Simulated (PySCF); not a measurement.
PySCF input (M06-L/def2-TZVPD):

```python
from pyscf import gto, scf, dft

mol = gto.M(
    atom='''
    Sb    0.00056999   -0.00031278    0.03064668
    H    -1.03135561   -1.21343333   -0.51443031
    H    -0.55403034    1.49938768   -0.49562120
    H     1.55631663   -0.27000276   -0.55292896
    ''',
    basis='def2-tzvpd',
    ecp='def2-tzvp',
    charge=1,
    spin=1,
    verbose=4,
)

mf = dft.UKS(mol, xc='m06l').density_fit(auxbasis='def2-universal-jkfit')
mf.grids.level = 4
mf.conv_tol = 1e-9
mf.max_cycle = 100
mf.max_memory = 1500
mf.kernel()
if not mf.converged:
    mf = mf.newton()
    mf.kernel(mf.make_rdm1())
for _ in range(2):
    mo, _, stable, _ = mf.stability(return_status=True)
    if stable:
        break
    mf.kernel(mf.make_rdm1(mo, mf.mo_occ))
mf.analyze()
```

End of the output, up to the population analysis:

```
Extra cycle  E= -241.858792908887  delta_E= -3.98e-13  |g|= 4.68e-06  |ddm|= 8.96e-06
converged SCF energy = -241.858792908887  <S^2> = 0.75126716  2S+1 = 2.0012668
uhf_internal: lowest eigs of H = [0.54806954 0.55247394 0.56254369]
<class 'pyscf.df.df_jk.DFUKS'> wavefunction is stable in the internal stability analysis
**** SCF Summaries ****
Total Energy =                        -241.858792908887011
Nuclear Repulsion Energy =              22.267241407614534
One-electron Energy =                 -458.479843639267415
Two-electron Energy =                  194.353809322765869
Two-electron Coulomb Energy =          214.752170485491291
DFT Exchange-Correlation Energy =      -20.398361162725422
HOMO-LUMO gap [eV] =                     1.268437835387882
**** MO energy ****
                             alpha | beta                alpha | beta
MO #1   energy= -5.91726866716755  | -5.91556624713902  occ= 1 | 1
MO #2   energy= -4.16171236356568  | -4.15859212799382  occ= 1 | 1
MO #3   energy= -4.15539963401726  | -4.15388979438502  occ= 1 | 1
MO #4   energy= -4.15539918164646  | -4.1538894016396   occ= 1 | 1
MO #5   energy= -1.54083577876791  | -1.53431475865144  occ= 1 | 1
MO #6   energy= -1.5398245468655   | -1.53390430249836  occ= 1 | 1
MO #7   energy= -1.53982395514785  | -1.53390391520921  occ= 1 | 1
MO #8   energy= -1.53447586815547  | -1.53212678009474  occ= 1 | 1
MO #9   energy= -1.53447551752093  | -1.53212636060624  occ= 1 | 1
MO #10  energy= -0.820629649857215 | -0.799586333654863 occ= 1 | 1
MO #11  energy= -0.600193772212528 | -0.589086766243621 occ= 1 | 1
MO #12  energy= -0.600188134537716 | -0.589080673822352 occ= 1 | 1
MO #13  energy= -0.483497661526948 | -0.436883430467361 occ= 1 | 0
MO #14  energy= -0.255923881868685 | -0.245252432577948 occ= 0 | 0
MO #15  energy= -0.235543973386332 | -0.225826116849291 occ= 0 | 0
MO #16  energy= -0.235538676486137 | -0.225817032985924 occ= 0 | 0
MO #17  energy= -0.142523676016106 | -0.132576379424303 occ= 0 | 0
MO #18  energy= -0.119370702267649 | -0.114416566545971 occ= 0 | 0
MO #19  energy= -0.119367398587941 | -0.114413986742941 occ= 0 | 0
MO #20  energy= -0.0895318763119166 | -0.0797849844468529 occ= 0 | 0
MO #21  energy= -0.089531755347086 | -0.0797844203177513 occ= 0 | 0
MO #22  energy= -0.0706113389741615 | -0.0581795968623338 occ= 0 | 0
MO #23  energy= -0.0655290353563227 | -0.0252464801545669 occ= 0 | 0
MO #24  energy= -0.0241728014539807 | -0.00153148126067037 occ= 0 | 0
MO #25  energy= -0.0241719772444971 | -0.00152974548775095 occ= 0 | 0
MO #26  energy= 0.0267533916148403 | 0.0297692982290592 occ= 0 | 0
MO #27  energy= 0.0267567681092305 | 0.0575433457866084 occ= 0 | 0
MO #28  energy= 0.0296772390576129 | 0.0575449492193276 occ= 0 | 0
MO #29  energy= 0.0395859981482047 | 0.0674083343258136 occ= 0 | 0
MO #30  energy= 0.0602072369066664 | 0.078479783555956  occ= 0 | 0
MO #31  energy= 0.0602080135803184 | 0.0784820862496076 occ= 0 | 0
MO #32  energy= 0.0817790596267178 | 0.101015608631604  occ= 0 | 0
MO #33  energy= 0.0984597865475515 | 0.103180078360026  occ= 0 | 0
MO #34  energy= 0.0984616970440769 | 0.103180532195139  occ= 0 | 0
MO #35  energy= 0.126668879518022  | 0.163243813701944  occ= 0 | 0
MO #36  energy= 0.190917616778146  | 0.198302894755985  occ= 0 | 0
MO #37  energy= 0.190922154907977  | 0.198305496726116  occ= 0 | 0
MO #38  energy= 0.196591802108809  | 0.211998211986954  occ= 0 | 0
MO #39  energy= 0.223699784131835  | 0.231267854474901  occ= 0 | 0
MO #40  energy= 0.223701744284153  | 0.23126827637587   occ= 0 | 0
MO #41  energy= 0.331016618906092  | 0.34588404415464   occ= 0 | 0
MO #42  energy= 0.331022271944345  | 0.345896939867433  occ= 0 | 0
MO #43  energy= 0.363765644152934  | 0.39097220752025   occ= 0 | 0
MO #44  energy= 0.521376057097811  | 0.533507178006024  occ= 0 | 0
MO #45  energy= 0.527038368619919  | 0.544099086572861  occ= 0 | 0
MO #46  energy= 0.528890752494146  | 0.548894076905621  occ= 0 | 0
MO #47  energy= 0.528898392876717  | 0.548908038240825  occ= 0 | 0
MO #48  energy= 0.651041856353434  | 0.657013882744859  occ= 0 | 0
MO #49  energy= 0.659027438177124  | 0.668052845171589  occ= 0 | 0
MO #50  energy= 0.659038329525619  | 0.668058095663527  occ= 0 | 0
MO #51  energy= 0.786133701514792  | 0.798875922463007  occ= 0 | 0
MO #52  energy= 0.807479256765321  | 0.821423674819924  occ= 0 | 0
MO #53  energy= 0.807489010203588  | 0.821426938037082  occ= 0 | 0
MO #54  energy= 1.05551385978947   | 1.0591028769233    occ= 0 | 0
MO #55  energy= 1.06221816124046   | 1.07323793598354   occ= 0 | 0
MO #56  energy= 1.06223763692199   | 1.07325055630852   occ= 0 | 0
MO #57  energy= 1.07993343012142   | 1.09127055225615   occ= 0 | 0
MO #58  energy= 1.07994163165065   | 1.09127760650103   occ= 0 | 0
MO #59  energy= 1.48535557248672   | 1.49645586527687   occ= 0 | 0
MO #60  energy= 1.51993753922947   | 1.52686888649124   occ= 0 | 0
MO #61  energy= 1.5200036013556    | 1.5268800635476    occ= 0 | 0
MO #62  energy= 1.5558618322744    | 1.56557543215077   occ= 0 | 0
MO #63  energy= 1.55588835670879   | 1.56559791127764   occ= 0 | 0
MO #64  energy= 1.57944664203051   | 1.5873743029697    occ= 0 | 0
MO #65  energy= 2.03836180158386   | 2.04881566446304   occ= 0 | 0
MO #66  energy= 2.08495432662967   | 2.08787388723193   occ= 0 | 0
MO #67  energy= 2.08500368089446   | 2.09360232326926   occ= 0 | 0
MO #68  energy= 2.09062965818657   | 2.09362326411061   occ= 0 | 0
MO #69  energy= 2.14343702746072   | 2.14504356007368   occ= 0 | 0
MO #70  energy= 2.14344493531614   | 2.14504869264116   occ= 0 | 0
MO #71  energy= 2.20482299018555   | 2.20851865277502   occ= 0 | 0
MO #72  energy= 2.25022201494874   | 2.25209352550361   occ= 0 | 0
MO #73  energy= 2.26749307342568   | 2.27166414115357   occ= 0 | 0
MO #74  energy= 2.26754146417126   | 2.27172550376908   occ= 0 | 0
MO #75  energy= 2.60972606772319   | 2.60022112241218   occ= 0 | 0
MO #76  energy= 2.7992373868319    | 2.78996509072349   occ= 0 | 0
MO #77  energy= 2.79931571605357   | 2.78999887372062   occ= 0 | 0
MO #78  energy= 3.56324012184073   | 3.57045370553863   occ= 0 | 0
MO #79  energy= 39.0863736095194   | 39.0933590083691   occ= 0 | 0
MO #80  energy= 39.2588995151978   | 39.2605643055205   occ= 0 | 0
MO #81  energy= 39.25889975225     | 39.2605645753629   occ= 0 | 0
MO #82  energy= 40.3623919241554   | 40.3697268303133   occ= 0 | 0
MO #83  energy= 111.03154723741    | 111.022989291259   occ= 0 | 0
```
